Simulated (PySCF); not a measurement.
Si(H)(Me)2(Cl) (C2H7ClSi), SMILES C[SiH](C)Cl.

The structure is a stationary point at r2SCAN-D4/def2-SVP.

Two levels are set side by side: TDDFT-PBE/def2-SVPD (PySCF) and TDDFT-ωB97X/def2-SVPD (PySCF). Vertical, same geometry. The lowest singlet is HOMO→LUMO 86 %, HOMO→LUMO+1 13 % with PBE and HOMO−1→LUMO+1 88 % with the other functional; states are paired by order. Differences are taken from unrounded values.

```json
[
 {"quantity": "lowest singlet excitation (eV)", "TDDFT-ωB97X": "8.16", "TDDFT-PBE": "7.06", "TDDFT-PBE minus TDDFT-ωB97X": "-1.10"},
 {"quantity": "lowest triplet excitation (TDA) (eV)", "TDDFT-ωB97X": "7.75", "TDDFT-PBE": "6.77", "TDDFT-PBE minus TDDFT-ωB97X": "-0.98"},
 {"quantity": "first bright state (f over 0.05) (eV)", "TDDFT-ωB97X": "8.79", "TDDFT-PBE": "7.19", "TDDFT-PBE minus TDDFT-ωB97X": "-1.60"},
 {"quantity": "its oscillator strength", "TDDFT-ωB97X": "0.13", "TDDFT-PBE": "0.05", "TDDFT-PBE minus TDDFT-ωB97X": "-0.08"}
]
```

Functionals without exact exchange tend to place singlet excitations lower, as here. Differences between two approximate levels are no errors against the true value.

Rough cost on one machine, each run with all the roots and properties that it gave: TDDFT-ωB97X against TDDFT-PBE about 20 times.
